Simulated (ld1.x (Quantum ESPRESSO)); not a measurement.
Building the TM potential for U (Z = 92) (PBE, scalar-relativistic).

ld1.x (Quantum ESPRESSO) 7.5 input, shortened:

```
&input
   title='U', zed=92., rel=1, dft='PBE', iswitch=3,
   config='[Rn] 5f3 6d1 7s2 7p0'
 /
 &inputp
   pseudotype=2, tm=.true., lloc=0,
   nlcc=.false.
 /
4
6P  2  1   6.00   0.00  2.10  2.10  0.0
6D  3  2   1.00   0.00  3.75  3.75  0.0
5F  4  3   3.00   0.00  1.40  1.40  0.0
6S  1  0   2.00   0.00  2.50  2.50  0.0
 &test
   configts(1)='5f3 6s2 6p6 6d1 7s2 7p0'
 /
```

Occupied shells without a wave of their own: 7s. They enter only through the test configuration that unscreens the potential.

Task: Does the generator finish with these settings?

Result: No. ld1.x (Quantum ESPRESSO) 7.5 stopped with "run_pseudo: Errors in PS-KS equation": the pseudo-atom solver did not find the valence states with the expected number of nodes, which is the usual sign of a ghost state.

The calculation behind this lasted 1.5 s of wall time on one thread (processor not recorded).
